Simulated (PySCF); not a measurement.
Start geometry of `CCCCS[Si](Cl)(Cl)c1ccccc1` (PhSiCl2SBu) from GFN2-xTB (Å):
```
atom  x, y, z in Å
C1     5.0777    0.7158   -0.2202
C2     4.1237   -0.4028    0.1758
C3     2.7318    0.1163    0.5820
C4     1.8699   -1.0220    0.9859
S5     0.2085   -0.4560    1.6015
Si6   -0.7572    0.2880   -0.1757
Cl7   -0.1799   -0.8677   -1.7567
Cl8   -0.2109    2.2056   -0.5995
C9    -2.6158    0.1598    0.1070
C10   -3.2300   -1.0985    0.1543
C11   -4.5995   -1.2117    0.3492
C12   -5.3611   -0.0703    0.4925
C13   -4.7995    1.1878    0.4263
C14   -3.4235    1.2913    0.2463
H15    5.2018    1.4132    0.6096
H16    6.0260    0.3682   -0.5218
H17    4.6377    1.3142   -1.0570
H18    4.5623   -0.9466    1.0146
H19    4.0133   -1.0980   -0.6574
H20    2.2855    0.6751   -0.2388
H21    2.8359    0.8098    1.4209
H22    2.2653   -1.6099    1.8109
H23    1.6591   -1.6872    0.1331
H24   -2.6330   -1.9843    0.0262
H25   -5.0328   -2.1979    0.3833
H26   -6.4429   -0.1447    0.6382
H27   -5.3734    2.0518    0.5692
H28   -2.9453    2.2750    0.2127
```

Q: What comes out of this run: PySCF, PBE0-D3(BJ)/def2-SVP geometry optimisation, gas phase?

A: 
```
atom  x, y, z in Å
C1     5.094    1.020    0.035
C2     4.184   -0.198    0.062
C3     2.779    0.122    0.558
C4     1.879   -1.101    0.567
S5     0.213   -0.798    1.269
Si6   -0.846    0.026   -0.365
Cl7   -0.483   -1.112   -2.057
Cl8   -0.252    1.948   -0.861
C9    -2.648    0.023    0.073
C10   -3.243   -1.181    0.484
C11   -4.593   -1.219    0.822
C12   -5.363   -0.057    0.754
C13   -4.781    1.143    0.348
C14   -3.430    1.184    0.010
H15    5.197    1.464    1.038
H16    6.103    0.764   -0.322
H17    4.693    1.802   -0.630
H18    4.629   -0.979    0.704
H19    4.122   -0.638   -0.949
H20    2.330    0.905   -0.075
H21    2.826    0.545    1.576
H22    2.298   -1.894    1.206
H23    1.758   -1.527   -0.441
H24   -2.645   -2.095    0.545
H25   -5.048   -2.160    1.142
H26   -6.422   -0.088    1.019
H27   -5.383    2.053    0.295
H28   -2.977    2.126   -0.307
```

The energy falls by 24.2 kJ/mol over 16 energy and gradient evaluations, the largest force component goes from 0.0412 to 2.4e-04 Eh/bohr, and the atoms move by 0.417 Å rms after alignment. Among the bonds, C1–H16 and C13–H27 change most and about equally (+0.045 to +0.046 Å). Bonds longer at the end by more than 0.005 Å: 15 of 28; shorter: 5. Among the angles that change most is C3–C4–H22, from 114.2° to 111.0°. Among the dihedrals that turn most is Cl7–Si6–C9–C10, from 49° to 66°. Rotational constants go from 905.1, 220.1, 210.2 to 864.5, 216.6, 208.3 MHz. The orientation of the end geometry is arbitrary; only internal coordinates are fixed.

The run used 282 basis functions and 115 SCF cycles in all. Hardware: an Intel Xeon Platinum 8488C with 2 threads, no GPU, on a shared host. Cost: 9.3 min wall, 21 min CPU, 2.3 GiB resident at most.

Stationary, but not proved a minimum. The numbers are those of one conformer.
